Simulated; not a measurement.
Program: an electronic-structure code.

input.yaml

```yaml
accuracy: low
crystal:
  lattice:
    - [6.68, 0.0, 0.0]
    - [-3.34, 5.78505, 0.0]
    - [0.0, 0.0, 15.15]
  atoms:
    - { symbol: Ta, position: [-0.00566505, -0.00409622, 0.13892207] }
    - { symbol: S, position: [0.32884591, 0.16654344, 0.23618451] }
    - { symbol: S, position: [0.33470458, 0.16451338, 0.03250736] }
    - { symbol: Ta, position: [-0.03646066, 0.48503467, 0.11914152] }
    - { symbol: S, position: [0.30003815, 0.64132025, 0.22406493] }
    - { symbol: S, position: [0.30439287, 0.63368267, 0.02778982] }
    - { symbol: Ta, position: [0.47793762, -0.01424798, 0.13832898] }
    - { symbol: S, position: [0.82096456, 0.16240432, 0.23310365] }
    - { symbol: S, position: [0.80458212, 0.14593411, 0.03096661] }
    - { symbol: Ta, position: [0.51926086, 0.51148669, 0.12809782] }
    - { symbol: S, position: [0.84987453, 0.67540023, 0.23889685] }
    - { symbol: S, position: [0.81372786, 0.6686055, 0.01944502] }
    - { symbol: "N", position: [0.17608518, 0.305381, 0.4416714] }
    - { symbol: H, position: [0.31607452, 0.39833634, 0.39894733] }
    - { symbol: H, position: [0.22230413, 0.18358536, 0.46365616] }
    - { symbol: H, position: [0.02785016, 0.22317643, 0.40933599] }
basis:
  ecutwfc: 420.0
kpoints:
  mp_grid: { grid: [2, 2, 1] }
hamiltonian:
  xc: pbe
  dispersion: d3bj
scf:
  occupations: { method: fermi_dirac, width: 0.15 }
  lower_state_search: "off"
  max_iter: 84
md:
  timestep: 0.5
  n_steps: 25
  ensemble: nvt_langevin
  temperature: 100000.0
  initial_velocities: maxwell_boltzmann
  seed: 652163
  friction: 0.02
```

Run as:

```bash
$ dft run input.yaml --threads 1 --pin off --max-ram 3072MiB --backend cpu --events-out ev --progress --plain --runs-dir out
```

Question: What happens when this is run, and what is wrong with the input?

Answer: The starting temperature is far beyond what bonds survive. The program accepted the input, but its numbers aren't properties of this system. All steps were run.

```
md step     0: t =     0.00 fs  T = 93750.0 K  F+E_penalty+E_count = -47393.79993270 eV  E_kin = 193.889998 eV  (9 SCF iters)
[... lines left out ...]
```

Timing: the PBE-D3(BJ) dynamics run behind this (16 atoms in its input) needed 3.9 min on one thread of Intel Xeon Platinum 8488C (Sapphire Rapids), with a peak memory of 0.88 GiB. The host was shared, so the time is rough. The program was a development build.
